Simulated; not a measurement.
The structure below was handed to an optimiser as a first guess. WOCl4, start shape: trigonal bipyramidal, trans Cl/O.

```xyz
6

W      0.0000     0.0000     0.0974
O      0.0000     0.0000     2.1362
Cl     0.0000     0.0000    -2.5257
Cl     2.6231     0.0000     0.0974
Cl    -1.3115     2.2716     0.0974
Cl    -1.3115    -2.2716     0.0974
```
Charge 0, spin multiplicity 1.

Task: Describe the outcome of relaxing it with PBE0/def2-TZVP with def2 ECPs, restricted as run.

Result: After 8 energy evaluations the energy has fallen by 130.2 kcal/mol and the intended bonds are there, in a shape that is trigonal bipyramidal, trans Cl/O. The end point (C3v): minimum.

Final geometry:
```xyz
6

W      0.0000     0.0000     0.1684
O     -0.0001     0.0000     1.8638
Cl    -0.0001     0.0000    -2.2148
Cl     2.2445     0.0000     0.0609
Cl    -1.1221     1.9439     0.0609
Cl    -1.1221    -1.9439     0.0609
```

Another start of this set ends 13.7 kcal/mol lower at this level (square pyramidal, O at the apex, trans Cl/Cl, Cl/Cl; that end against this one: Cl–W 2.29 against 2.25/2.38 Å; sorted bond angles differing by up to 76°; C4v). Spin–orbit coupling is left out, which matters for heavy atoms. Bonds are judged by distance (1.2 times the sum of covalent radii, 1.32 for bridging hydrogen, 1.5 where pieces are held stiffly; atoms across a flat four-ring of two O, N, S or halogen bridges, and doubly bridged s-block atoms, are not joined).
